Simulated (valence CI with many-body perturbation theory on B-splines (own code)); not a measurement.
The numbers below are computed, except where a source is named.
## Hyperfine factors and g values of Og103+

Method: configuration interaction combined with many-body perturbation theory (CI+MBPT): five valence electrons over a frozen Dirac-Fock core [Ne], a basis of 11 s, 11 p, 10 d, 8 f, 5 g, 2 h functions for each j, with the one-electron correlation potential Σ1 (screened to all orders), the two-electron term Σ2, the three-electron term Σ3, Breit, model QED; selected single and double excitations, second order for the rest, scaled by the run's own slope (own B-spline code, finite nucleus).

The last digits are not significant, and no measured levels were compared; by estimate large intervals hold to a few tenths of a per cent, small ones and those within an open d or f shell to about a per cent. Among the levels kept, up to 4400 cm⁻¹ of a level comes from second order outside the variational space, and about a tenth of that is noise between levels of different J, which matters for small intervals. The start configuration was taken from a lighter ion of the sequence.

A/g_I is the dipole constant over the nuclear g factor μ/I (μ in nuclear magnetons, uniformly magnetised nucleus), B/Q the quadrupole constant per barn. Both hold the static response of the core; the bare values leave it out. Large factors of s and p1/2 electrons are usually good to 5 to 10 %; those of open d and f shells near neutrality can be off by tens of per cent, and small factors of p3/2, d and f electrons come from cancelling terms and can be off by a factor of two or in sign, in half-filled shells by more. B is blank for J = 1/2, where it vanishes, and for nearly pure S terms. Energies count from the lowest level.

Levels are named by their leading jj configuration (3d3/2^4 stands for four electrons in 3d with j = 3/2), which in mixed levels can hold well under half, so a name can repeat and another be missing. Letters in brackets count levels of one name in rising energy.

| Level | E (eV) | g | A/g_I (MHz) | A/g_I bare | B/Q (MHz/b) | B/Q bare |
| --- | --- | --- | --- | --- | --- | --- |
| (3s^2 3p1/2^2 3p3/2) J=3/2 | 0.0 | 1.298 | 1130000 | 1110000 | 2710000 | 2680000 |
| (3s^2 3p1/2^2 3d3/2) J=3/2 | 425.0 | 0.759 | 604000 | 648000 | 511000 | 520000 |
| (3s^2 3p1/2^2 3d5/2) J=5/2 | 1139.4 | 1.166 | 219000 | 230000 | 420000 | 418000 |
| (3s^2 3p1/2 3p3/2^2) J=3/2 | 4044.6 | 1.434 | -8640000 | -8520000 | 60300 | 59600 |
| (3s^2 3p1/2 3p3/2^2) J=5/2 | 4060.3 | 1.157 | 1.09e+07 | 1.08e+07 | 2350 | 2380 |
| (3s^2 3p1/2 3p3/2^2) J=1/2 | 4091.1 | 0.604 | 5.00e+07 | 4.93e+07 |  |  |
| (3s 3p1/2^2 3p3/2^2) J=5/2 | 4382.7 | 1.413 | 2.07e+07 | 2.03e+07 | 204000 | 202000 |
| (3s 3p1/2^2 3p3/2^2) J=3/2 | 4430.1 | 1.131 | -1.53e+07 | -1.50e+07 | -112000 | -110000 |
| (3s 3p1/2^2 3p3/2^2) J=1/2 | 4439.3 | 1.840 | 9.17e+07 | 9.01e+07 |  |  |
| (3s^2 3p1/2 3p3/2 3d3/2) J=5/2 [a] | 4456.1 | 0.939 | 8210000 | 8120000 | -191000 | -183000 |
| (3s^2 3p1/2 3p3/2 3d3/2) J=3/2 [a] | 4465.5 | 0.870 | 9720000 | 9610000 | -1520000 | -1510000 |
| (3s^2 3p1/2 3p3/2 3d3/2) J=1/2 [a] | 4466.3 | 0.255 | 1.82e+07 | 1.80e+07 |  |  |
| (3s^2 3p1/2 3p3/2 3d3/2) J=7/2 | 4474.7 | 0.972 | 7890000 | 7800000 | 3210000 | 3200000 |
| (3s^2 3p1/2 3p3/2 3d3/2) J=5/2 [b] | 4542.7 | 1.109 | -2980000 | -2920000 | 2890000 | 2870000 |
| (3s^2 3p1/2 3p3/2 3d3/2) J=1/2 [b] | 4567.2 | 1.642 | 2.70e+07 | 2.66e+07 |  |  |
| (3s^2 3p1/2 3p3/2 3d3/2) J=3/2 [b] | 4571.7 | 1.165 | -5300000 | -5200000 | 184000 | 177000 |
| (3s 3p1/2^2 3p3/2 3d3/2) J=5/2 [a] | 4799.4 | 1.200 | 1.64e+07 | 1.62e+07 | 898000 | 887000 |
| (3s 3p1/2^2 3p3/2 3d3/2) J=3/2 [a] | 4802.0 | 1.181 | 4780000 | 4720000 | 134000 | 126000 |
| (3s 3p1/2^2 3p3/2 3d3/2) J=1/2 [a] | 4808.6 | 2.168 | 4.89e+07 | 4.80e+07 |  |  |
| (3s 3p1/2^2 3p3/2 3d3/2) J=7/2 | 4819.6 | 1.169 | 1.53e+07 | 1.51e+07 | 3200000 | 3180000 |
| (3s 3p1/2^2 3p3/2 3d3/2) J=3/2 [b] | 4850.3 | 0.992 | 9830000 | 9690000 | -1330000 | -1320000 |
| (3s 3p1/2^2 3p3/2 3d3/2) J=5/2 [b] | 4859.8 | 0.836 | -3090000 | -2990000 | 1340000 | 1330000 |
| (3s 3p1/2^2 3p3/2 3d3/2) J=1/2 [b] | 4873.7 | 0.532 | 2.27e+07 | 2.23e+07 |  |  |
| (3s^2 3p1/2 3d3/2^2) J=5/2 | 4911.0 | 0.801 | 4630000 | 4600000 | 622000 | 621000 |
| (3s^2 3p1/2 3d3/2^2) J=1/2 | 4995.9 | 0.607 | 4.79e+07 | 4.72e+07 |  |  |
| (3s^2 3p1/2 3d3/2^2) J=3/2 | 5009.8 | 0.795 | -8740000 | -8560000 | -173000 | -170000 |
| (3s^2 3p1/2 3p3/2 3d5/2) J=7/2 [a] | 5148.4 | 1.281 | -4930000 | -4850000 | 2890000 | 2870000 |
| (3s^2 3p1/2 3p3/2 3d5/2) J=9/2 | 5166.9 | 1.147 | 6070000 | 6000000 | 3120000 | 3100000 |
| (3s^2 3p1/2 3p3/2 3d5/2) J=3/2 [a] | 5173.8 | 1.290 | -9570000 | -9420000 | -1130000 | -1120000 |
| (3s^2 3p1/2 3p3/2 3d5/2) J=5/2 [a] | 5180.2 | 1.069 | 9580000 | 9460000 | -1950000 | -1930000 |
| (3s^2 3p1/2 3p3/2 3d5/2) J=5/2 [b] | 5204.6 | 1.280 | -5800000 | -5700000 | -172000 | -169000 |
| (3s^2 3p1/2 3p3/2 3d5/2) J=7/2 [b] | 5213.1 | 1.114 | 7560000 | 7460000 | -332000 | -327000 |
| (3s^2 3p1/2 3p3/2 3d5/2) J=3/2 [b] | 5230.8 | 0.905 | 1.56e+07 | 1.54e+07 | 280000 | 278000 |
| (3s^2 3p1/2 3p3/2 3d5/2) J=1/2 | 5233.2 | 1.211 | -1.69e+07 | -1.66e+07 |  |  |
| (3s 3p1/2^2 3d3/2^2) J=3/2 | 5235.8 | 0.510 | -1.90e+07 | -1.87e+07 | 4900 | 5320 |
| (3s 3p1/2^2 3d3/2^2) J=5/2 | 5255.5 | 1.005 | 2.09e+07 | 2.06e+07 | -1020 | -1240 |
| (3s 3p1/2^2 3d3/2^2) J=1/2 | 5297.4 | 2.013 | 1.02e+08 | 1.00e+08 |  |  |
| (3s 3p1/2^2 3p3/2 3d5/2) J=9/2 | 5482.8 | 1.297 | 1.19e+07 | 1.17e+07 | 3120000 | 3090000 |
| (3s 3p1/2^2 3p3/2 3d5/2) J=5/2 [a] | 5518.5 | 1.326 | 1.91e+07 | 1.88e+07 | -1540000 | -1530000 |
| (3s 3p1/2^2 3p3/2 3d5/2) J=7/2 [a] | 5531.7 | 1.261 | 8570000 | 8440000 | 1100000 | 1090000 |

Run time: the calculation behind this took 3 min of wall time on one thread of Arm Neoverse V1. The host was shared with other jobs, which can slow a run.
